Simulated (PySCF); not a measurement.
The same groups moved round the core (benzothiophene ethynyl+boryl). Isolated molecules, 0 K electronic values unless said otherwise. One relaxed conformer stands for each flexible species; it need not be the lowest. Strings in code marks are SMILES. All members: neutral, multiplicity 1. Level: ωB97X-D3(BJ)/def2-TZVP // PBE0-D3(BJ)/def2-SVP (PySCF), beside PBE-D3(BJ)/def2-TZVP // PBE0-D3(BJ)/def2-SVP (PySCF) at the same geometries.  Orbital energies are measured against the vacuum level.

```tsv
species	LUMO, PBE (eV)	LUMO, ωB97X-D3(BJ) (eV)
`Bc1cc2cc(C#C)ccc2s1` (H–B–C–S torsion 0°)	-3.25	-0.55
`Bc1c(C#C)sc2ccccc12` (H–B–C–C torsion 180°)	-3.18	-0.51
`Bc1c(C#C)ccc2sccc12` (H–B–C–C torsion 180°)	-3.17	-0.47
`Bc1cc(C#C)c2ccsc2c1` (H–B–C–C torsion 0°)	-3.06	-0.39
`Bc1cc2sccc2cc1C#C` (H–B–C–C torsion 180°)	-3.04	withheld
`Bc1cc2ccsc2cc1C#C` (H–B–C–C torsion 180°)	-2.93	-0.20
```

Task: Fit y = a + b·x, y being the LUMO at the first level, to the 5 complete rows by least squares, with x = the PBE value in eV. Give a, b and the rms residual, and predict the withheld value.

Result: Means of the 5 rows: x̄ = -3.118, ȳ = -0.424 eV. Σ(x − x̄)² = 0.06268 and Σ(x − x̄)(y − ȳ) = 0.06844, so b = 1.092 and a = ȳ − b·x̄ = 2.981 eV. The rms residual is 0.020 eV. At x = -3.04 the line gives -0.34 eV. The run for `Bc1cc2sccc2cc1C#C` (H–B–C–C torsion 180°) gave -0.36 eV, so the line is off by 0.02 eV, within twice the rms residual.

Codes: PySCF.
